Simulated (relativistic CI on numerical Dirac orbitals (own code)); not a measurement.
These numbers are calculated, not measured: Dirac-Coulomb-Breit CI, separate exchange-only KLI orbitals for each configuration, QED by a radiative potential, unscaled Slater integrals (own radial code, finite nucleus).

The strongest absorption lines from the ground level of an ion, among the configurations computed and to levels below about 550 eV (vacuum wavelength in nm, gf): 2.3934 (0.019), 2.7288 (0.47), 2.8311 (6.7), 2.9560 (1.5), 3.3760 (7e-06), 3.8853 (6.8e-06), 3.9047 (1.5e-05), 3.9684 (6.4e-06).

(1) Which ion is it?
A. Db⁴⁷⁺
B. Md⁴⁵⁺
C. Md⁴¹⁺
D. Md⁴³⁺

## Answers

(1) D. Md⁴³⁺ has 58 electrons and the ground level 4s²4p⁶4d¹⁰4f¹² ³H6; the strongest line goes to 4s²4p⁶4d⁹4f¹³ ³G°5. The pattern of lines fixes the number of electrons, and along that sequence the line energies rise steadily with the charge (about as its square where n changes within one kind of shell, about linearly where n is kept but much faster in heavy ions where fine structure, which grows about as Z⁴, sets the gap, and irregularly where shells cross), which fixes Z. Configurations outside the model, such as inner-shell arrays, can give stronger lines. At this charge energies of transitions that change n are usually good to better than 1 %, and those within a shell (Δn = 0) to a few per cent.

LS names give the leading component of a level, which can be under half, so a name can repeat, a term be missing and a line seem to break the LS rules.

Run time: the run behind this took 3.7 s of wall time on one thread (processor not recorded).
